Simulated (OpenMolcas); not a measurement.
At3+: effect of the basis set

```
Program             : OpenMolcas
Method              : RASSCF
Active space        : 4 electrons in 9 orbitals (RAS2 6s 6p; RAS3 6d, at most 2 electrons)
State averaging     : 2S+1 = 3 even, 6 roots; 2S+1 = 1 even, 11 roots; 2S+1 = 5 odd, 1 root; 2S+1 = 3 odd, 8 roots; 2S+1 = 1 odd, 8 roots
Spin-orbit coupling : RASSI with atomic mean-field integrals over the reference wave functions, term energies averaged over their components
```

A. ANO-RCC-VTZP [8s7p5d3f2g], DKH2, point nucleus; cost roughly 40 core-seconds
B. ANO-RCC-VQZP [9s8p6d4f3g], DKH2, point nucleus; cost of the order of 60 core-seconds
C. ANO-RCC [11s10p9d6f4g], DKH2, point nucleus; cost about 110 core-seconds

Energies in cm⁻¹ above 6s² 6p² ³P₀.

```json
{"Level": "6s² 6p² ³P₀", "A": "0.0", "B": "0.0", "C": "0.0"}
{"Level": "6s² 6p² ³P₁", "A": "22318", "B": "21399", "C": "22070"}
{"Level": "6s² 6p² ³P₂ [52 %]", "A": "28617", "B": "27605", "C": "28328"}
{"Level": "6s² 6p² ¹D₂ [52 %]", "A": "55595", "B": "53686", "C": "55071"}
{"Level": "6s² 6p² ¹S₀", "A": "70139", "B": "68376", "C": "69800"}
{"Level": "6s 6p³ ⁵S°₂", "A": "106712", "B": "105200", "C": "105538"}
```

Among A to C the level of the table that moves most is 6s² 6p² ¹D₂ [52 %], by 1900 cm-1 (lowest in B, highest in A).

The run also gave levels led by 6s 6p² 6d, 6s² 6p 6d, which use shells meant for correlation; these and all levels above them are left out. Spin-orbit splittings of 6p shells tend to come out small when the coupling is added on scalar orbitals. Some terms mix strongly with configurations of 6d, whose occupation reaches 0.26 (6s 6p³ ³D°) (figures for A; the like holds for B, C). Levels of configurations outside the active space are missing. Levels that lie high or do not pair safely by name in every column are left out.

A share in square brackets marks a mixed level and gives the weight of the term that names it, the lowest over the columns. ° marks odd parity.

Hardware for the timed runs behind this: one thread of Intel Xeon 6975P-C (Granite Rapids), where recorded. Some hosts were shared with other jobs.
